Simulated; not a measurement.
Total energies of [CuMe4]- (C₄H₁₂Cu⁻) from the program at r2SCAN-D4/def2-TZVPD, gas phase (1 Eh = 27.2114 eV = 2625.5 kJ/mol). The reference geometry is relaxed at PBE-D4/def2-SVPD.

```xyz
17

Cu    0.000    0.000    0.000
C     1.421    0.365   -1.357
H     1.101    0.188   -2.405
H     2.294   -0.285   -1.130
H     1.753    1.421   -1.252
C     1.242    0.576    1.455
H     0.786    1.445    1.978
H     2.255    0.858    1.100
H     1.334   -0.249    2.195
C    -1.420   -0.366    1.357
H    -1.688   -1.444    1.297
H    -2.327    0.220    1.093
H    -1.123   -0.125    2.399
C    -1.243   -0.575   -1.456
H    -1.391    0.285   -2.146
H    -2.233   -0.922   -1.093
H    -0.761   -1.392   -2.036
```

```tsv
state	geometry	energy (Eh)
charge -1 singlet	reference	-1800.10127
charge 0 doublet	reference	-1799.98809
charge -1 triplet	relaxed at PBE-D4/def2-SVPD	-1800.03850
```

(1) Work out the vertical ionisation energy to the doublet.

(2) Which of the charge -1 states is lowest, and how far above it are the others?

(1) E(charge 0 doublet) − E(charge -1 singlet) = -1799.98809 − (-1800.10127) = 0.11318 Eh = 3.08 eV. For comparison, −ε of the highest occupied level is 0.70 eV at this level, 2.38 eV less.

(2) The singlet. triplet: -1800.03850 − (-1800.10127) = 0.06277 Eh = 164.8 kJ/mol.

At r2SCAN-D4/def2-TZVPD the highest occupied level of the charge -1 triplet lies above zero (up to 0.62 eV). The electron is either unbound and held by the finite basis, or the level is raised by self-interaction error.

Timing: 3 timed runs behind this (r2SCAN-D4/def2-TZVPD single point; inputs of 17 atoms) needed 3.9 to 23 s of wall time each, on 4 threads of Intel Xeon 6975P-C. Launch command: `dft run in.yaml --threads 4 --pin off --events-out ev --progress --plain --max-ram 8704MiB`. The hosts were shared, and the program was a development build.
